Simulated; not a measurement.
At VIII, configuration [Xe] 4f14 5d10.

All-electron calculation, scalar-relativistic Kohn-Sham, PBE, spin-unpolarised, spherical densities, point nucleus. Program: a radial shooting solver on a logarithmic mesh with Libxc functionals.

Energy parts (hartree):
part                       energy
total                 -22856.7567
kinetic                26132.3658
electron-nucleus      -57042.9067
Hartree                 8462.2680
exchange-correlation    -408.4839

Orbitals (lengths in bohr, moments of r in powers of bohr; <r^-3> diverges for s and p1/2; r(max) is where P^2 peaks):
1s: occ. 2; eigenvalue (hartree) -3529.139; <1/r> 107.4; <r> 0.01528; r(max) 0.009291
2s: occ. 2; eigenvalue (hartree) -642.4008; <1/r> 25.25; <r> 0.06427; r(max) 0.05429
2p: occ. 6; eigenvalue (hartree) -546.6317; <r^-3> 34190; <1/r> 21.86; <r> 0.05883; r(max) 0.04555
3s: occ. 2; eigenvalue (hartree) -159.1467; <1/r> 9.347; <r> 0.1658; r(max) 0.1532
3p: occ. 6; eigenvalue (hartree) -131.9867; <r^-3> 8044; <1/r> 8.373; <r> 0.1685; r(max) 0.1542
3d: occ. 10; eigenvalue (hartree) -105.6087; <r^-3> 952.5; <1/r> 7.834; <r> 0.1528; r(max) 0.1257
4s: occ. 2; eigenvalue (hartree) -39.91229; <1/r> 4.043; <r> 0.3631; r(max) 0.3433
4p: occ. 6; eigenvalue (hartree) -31.01951; <r^-3> 2020; <1/r> 3.613; <r> 0.3883; r(max) 0.3636
4d: occ. 10; eigenvalue (hartree) -21.13458; <r^-3> 213.8; <1/r> 3.256; <r> 0.4062; r(max) 0.3684
4f: occ. 14; eigenvalue (hartree) -10.32115; <r^-3> 45.07; <1/r> 2.885; <r> 0.4173; r(max) 0.3274
5s: occ. 2; eigenvalue (hartree) -9.99328; <1/r> 1.746; <r> 0.7865; r(max) 0.7353
5p: occ. 6; eigenvalue (hartree) -7.41783; <r^-3> 414.3; <1/r> 1.507; <r> 0.8891; r(max) 0.8184
5d: occ. 10; eigenvalue (hartree) -4.52857; <r^-3> 32.96; <1/r> 1.207; <r> 1.082; r(max) 0.9567

The highest occupied level is 5d at -123.23 eV. Summed over all electrons, <r^2> = 26.69 bohr^2, which gives a Langevin (diamagnetic) susceptibility term of -21.1 x 10^-6 cm^3/mol. The density falls to 0.001 e/bohr^3 at r = 2.58 bohr.

Cost: the run behind this took 0.16 s of wall time on one thread (processor not recorded).
